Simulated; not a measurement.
Reaction: SF2 (fluoro thiohypofluorite, SMILES S(F)F) → SF2 (parent SMILES FSF, triplet)
Each species at its own B3LYP-D3(BJ)/def2-TZVP minimum.

Quantity: adiabatic triplet-singlet gap from the singlet ground state to the strongly bent triplet with an acute F-S-F angle, which is not the lowest triplet of SF2 (0 K, harmonic B3LYP-D3(BJ) zero-point energies), in kcal/mol. Open shells are spin-unrestricted; no spin-orbit coupling. Cores are frozen in correlated methods. Rows without X2C or -DK are non-relativistic. CBS(X,Y): correlation extrapolated as X^-3, Hartree-Fock from the larger set (Q,5: extrapolated as (X+1)exp(-9√X)). A bracket is a step between two methods taken in the basis named. The functionals are non-relativistic, so their misses hold any scalar relativity. Double hybrids freeze cores in their MP2 part. 'core' is core correlation in cc-pwCVTZ (1s frozen past Ne), 'X2C' scalar relativity in cc-pVTZ-DK, both at CCSD(T). The UHF reference of F2S (parent SMILES FSF, triplet) is spin-contaminated (<S^2> up to 0.04 over the pure value in the sets run). The spin of F2S (parent SMILES FSF, triplet) was assumed, and the state is the lowest solution found at this acute-angle minimum. A nearly linear triplet lies lower and is not covered here.

```tsv
level	program	adiabatic triplet-singlet gap (kcal/mol)	difference against the last row
HF/CBS(cc-pV(Q+d)Z,cc-pV(5+d)Z)	unnamed code	43.1	-5.9
wB97X-V/def2-TZVPD	unnamed code	47.9	-1.1
B2GP-PLYP/def2-TZVPD	unnamed code	46.1	-2.9
CCSD(T)/CBS(cc-pV(Q+d)Z,cc-pV(5+d)Z) + core + X2C	unnamed code	49.5	0.5
CCSDT(Q)/cc-pV(D+d)Z	unnamed code	46.8	-2.2
CCSD(T)/CBS(cc-pV(Q+d)Z,cc-pV(5+d)Z) + [CCSDT(Q) - CCSD(T)]/cc-pV(D+d)Z + core + X2C	unnamed code	49.0	0.0
```
